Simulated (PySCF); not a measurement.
Two species compared at the same levels of theory.

First species: C7H13NP (charge +1).
Numbering: `[CH3:1][CH2:2][P+:3]1([NH:4][CH3:5])[CH:6]=[CH:7][CH:8]=[CH:9]1` (hydrogens: H10, H11, H12 on C1; H13, H14 on C2; H15 on N4; H16, H17, H18 on C5; H19 on C6; H20 on C7; H21 on C8; H22 on C9)

Second species: C10H9F.
InChI=1S/C10H9F/c11-7-9-6-5-8-3-1-2-4-10(8)9/h1-4,6H,5,7H2

Levels: CAM-B3LYP/def2-SVPD for HOMO energy, LUMO energy, HOMO–LUMO gap, static isotropic polarisability and electronic spatial extent ⟨r²⟩ about the centre of nuclear charge; TDDFT CAM-B3LYP/def2-SVPD for lowest singlet excitation; TDA CAM-B3LYP/def2-SVPD for lowest triplet excitation (Tamm–Dancoff); PBE0-D3(BJ)/def2-SVP for rotational constant A and rotational constant C. Geometries: PBE0-D3(BJ)/def2-SVP. Each structure is a single optimised conformer of the isolated species, non-relativistic unless stated; the electronic structure was computed with PySCF and density fitting.

Dipoles, sizes and rotational constants follow the conformer. The torsions of the flexible species, by atom-mapped SMILES:
- `[CH3:1][CH2:2][P+:3]1([NH:4][CH3:5])[CH:6]=[CH:7][CH:8]=[CH:9]1`: C1–C2–P3–N4 177°, C2–P3–N4–C5 -177°
- `[F:1][CH2:2][C:3]1=[CH:4][CH2:5][c:6]2[cH:7][cH:8][cH:9][cH:10][c:11]21`: F1–C2–C3–C4 1°

```
                                                         property    column X    column Y
                                                      HOMO energy   -12.86 eV    -7.61 eV
                                                      LUMO energy    -5.46 eV     0.22 eV
                                                    HOMO–LUMO gap     7.40 eV     7.83 eV
                                        lowest singlet excitation     4.07 eV     5.03 eV
                         lowest triplet excitation (Tamm–Dancoff)     2.53 eV     3.35 eV
                                  static isotropic polarisability    101.0 au    113.7 au
electronic spatial extent ⟨r²⟩ about the centre of nuclear charge  1379 bohr²  1806 bohr²
                                            rotational constant A   1.695 GHz   2.424 GHz
                                            rotational constant C   0.974 GHz   0.594 GHz
```

(1) Which column belongs to which species?

(2) How does each property change from the first species to the second?

## Answers

(1) Column X is the first species and column Y the second. The first has 22 atoms and 76 electrons, the second 20 and 78; their charges are +1 and 0, their HOMO energies -12.86 eV and -7.61 eV.

(2) HOMO energy +5.25 eV; LUMO energy +5.68 eV; HOMO–LUMO gap +0.43 eV; lowest singlet excitation +0.96 eV; lowest triplet excitation (Tamm–Dancoff) +0.82 eV; static isotropic polarisability +12.7 au; electronic spatial extent ⟨r²⟩ about the centre of nuclear charge +427 bohr²; rotational constant A +0.729 GHz; rotational constant C -0.380 GHz.

On the first: No computed singlet falls in the visible range (750 to 380 nm, 1.65 to 3.26 eV); S1 lies 0.81 eV above its blue end. In wavenumbers S1 is 32800 cm⁻¹ (1 eV = 8065.54 cm⁻¹).

On the second: No computed singlet falls in the visible range (750 to 380 nm, 1.65 to 3.26 eV); S1 lies 1.77 eV above its blue end. The 10 singlets span 5.03 to 7.29 eV, and their oscillator strengths add up to 1.01.

Wall time of the runs with 20 to 22 atoms in the input: PBE0-D3(BJ)/def2-SVP geometry optimisation (2 runs), 2.8 to 3.3 min each; TDDFT CAM-B3LYP/def2-SVPD (2 runs), 2.7 to 7.5 min each. They ran on one thread of Arm Neoverse V2. This isn't a like-for-like benchmark. The hosts were shared with other jobs.
